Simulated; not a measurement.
Reactions of CH₄O₂SeSi, SMILES `O=C([SeH])O[SiH3]`.

Computed with an electronic-structure code on PBE0-D4/def2-TZVP structures; ΔE is electronic, products minus reactants. CCSD(T)/CBS is the MP2 limit (def2-TZVPP, def2-QZVPP) plus CCSD(T) − MP2 in def2-TZVPP, frozen cores. This one scheme is used for every species. Functionals use def2-TZVPP. B3LYP here is the variant with VWN-RPA as its local correlation; programs differ in this. def2 core potentials past Kr. For Se, Sn outer-core shells are correlated without core-valence functions, which leaves a few kJ/mol of doubt a bond. Scalar relativity is left out up to krypton. Each species was taken in one conformer, which may not be the lowest.

```tsv
reaction	CCSD/CBS(def2) (kJ/mol)	B3LYP-D4 (kJ/mol)	MP2/CBS(def2) (kJ/mol)	B2PLYP (kJ/mol)	CCSD(T)/CBS(def2) (kJ/mol)
`O=C([SeH])O[SiH3]` + `[OH][SnH]([F])[F]` → `[F][SnH]([F])[O][SiH3]` + `O=C(O)[SeH]`	-21	-18	-19	-19	-19
`O=C([SeH])O[SiH3]` + H₂ → `O=CO[SiH3]` + H₂Se	-51	-38	-35	-45	-43
`O=C([SeH])O[SiH3]` + `O[SiH2][SiH2]O` → `O[SiH2][SiH](O)[SiH3]` + `O=C(O)[SeH]`	83	77	87	83	80
`O=C([SeH])O[SiH3]` + H₂Se → `[SeH][SeH]` + `O=CO[SiH3]`	-27	-24	-21	-24	-23
`O=C([SeH])O[SiH3]` + `N=CO` → `O/C=N/[SiH3]` + `O=C(O)[SeH]`	35	31	32	31	34
`O=C([SeH])O[SiH3]` + `NB(N)O` → `NB(N)O[SiH3]` + `O=C(O)[SeH]`	-15	-18	-14	-16	-14
`O=C([SeH])O[SiH3]` + `C=C(N)S` → `C=C(N)S[SiH3]` + `O=C(O)[SeH]`	22	19	16	23	19
`O=C([SeH])O[SiH3]` + `[NH2][AlH2]` → `[NH2][AlH][SeH]` + `O=CO[SiH3]`	-153	-137	-151	-143	-149
`O=C([SeH])O[SiH3]` + H₂O → `O=C(O)[SeH]` + `O[SiH3]`	-2	-5	-1	-8	-1
`O=C([SeH])O[SiH3]` + `N=C=C[SiH3]` → `N=C=C([SiH3])[SeH]` + `O=CO[SiH3]`	16	21	14	20	16
```

Largest T1 diagnostic: 0.016, for `O=CO[SiH3]`.

Wall-clock times of runs on species here (2 to 13 atoms): PBE0-D4/def2-TZVPP single point (22 runs), 0.05 to 5.5 s each on 2 to 4 threads; CCSD(T)/def2-QZVPP single point (5 runs), 0.15 s to 9.2 min each on 2 threads; PBE0-D4/def2-TZVP relaxation (22 runs), 0.15 s to 2.3 min each on 2 to 4 threads; PBE0-D4/def2-TZVP vibrational analysis (20 runs), 0.15 s to 3.4 min each on 2 to 4 threads. They ran on various AMD EPYC, Arm Neoverse and Intel Xeon processors (where recorded). Some hosts were shared, and the program was a development build.
